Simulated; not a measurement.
Problem. The mean radii <r> (bohr) of the occupied orbitals of an atom or ion are listed with their occupations. Calculated with a radial shooting solver on a logarithmic mesh with Libxc functionals: Dirac Kohn-Sham, relativistic LDA (MacDonald-Vosko exchange, VWN5 correlation), spin-unpolarised, spherical densities, finite nucleus; Fermi nuclear charge, rms radius of each element as measured or else 0.836 A^(1/3) + 0.57 fm.

| orbital | occ. | <r> |
|---|---|---|
| 1s1/2 | 2 | 0.01267 |
| 2s1/2 | 2 | 0.05228 |
| 2p1/2 | 2 | 0.04199 |
| 2p3/2 | 4 | 0.05285 |
| 3s1/2 | 2 | 0.1359 |
| 3p1/2 | 2 | 0.1272 |
| 3p3/2 | 4 | 0.1463 |
| 3d3/2 | 4 | 0.1256 |
| 3d5/2 | 6 | 0.1312 |
| 4s1/2 | 2 | 0.2867 |
| 4p1/2 | 2 | 0.2828 |
| 4p3/2 | 4 | 0.3160 |
| 4d3/2 | 4 | 0.3063 |
| 4d5/2 | 6 | 0.3154 |
| 4f5/2 | 6 | 0.2908 |
| 4f7/2 | 3 | 0.2949 |

Name the element and its charge. Open shells, if any, fill j = l - 1/2 first.

Solution. Z = 97, berkelium, charge +42: Bk42+ in [Kr] 4d10 4f9. The 1s radius gives Z: for a bare nucleus <r> = (2 gamma + 1)/(2Z) with gamma = sqrt(1 - (Z/c)^2), 0.01244 bohr for Z = 97, and screening makes it slightly larger (0.01267 here). The occupations add up to 55, and the charge is Z minus that.

Cost: the calculation behind this needed 0.1 s on one thread (processor not recorded).
